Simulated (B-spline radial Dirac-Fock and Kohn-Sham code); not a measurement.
# Magnetic form factor of the 4d shell of Cm⁵⁵⁺

System: the Cm⁵⁵⁺ ion, 1s2 2s2 2p6 3s2 3p6 3d10 4s2 4p6 4d5.

The computed values come from a radial B-spline solver: configuration-average Dirac-Fock orbitals. ⟨j_K⟩ is the integral of the 4d radial density with the spherical Bessel function j_K(4πsr), s = sin θ/λ.

```
s (Å⁻¹)    ⟨j0⟩    ⟨j2⟩    ⟨j4⟩
      0  1.0000  0.0000  0.0000
   0.05  0.9982  0.0007  0.0000
   0.06  0.9974  0.0010  0.0000
   0.08  0.9954  0.0018  0.0000
    0.1  0.9929  0.0029  0.0000
   0.12  0.9897  0.0041  0.0000
   0.15  0.9840  0.0064  0.0000
   0.19  0.9744  0.0102  0.0000
   0.24  0.9594  0.0161  0.0001
    0.3  0.9373  0.0248  0.0002
   0.38  0.9010  0.0388  0.0006
   0.48  0.8462  0.0596  0.0014
    0.6  0.7691  0.0879  0.0032
   0.75  0.6607  0.1254  0.0073
   0.94  0.5153  0.1707  0.0161
   1.18  0.3397  0.2144  0.0333
   1.48  0.1631  0.2360  0.0621
```

Radial moments of the shell: ⟨r²⟩ = 0.09728, ⟨r⁴⟩ = 0.01380, ⟨r⁶⟩ = 0.002558 in powers of bohr.
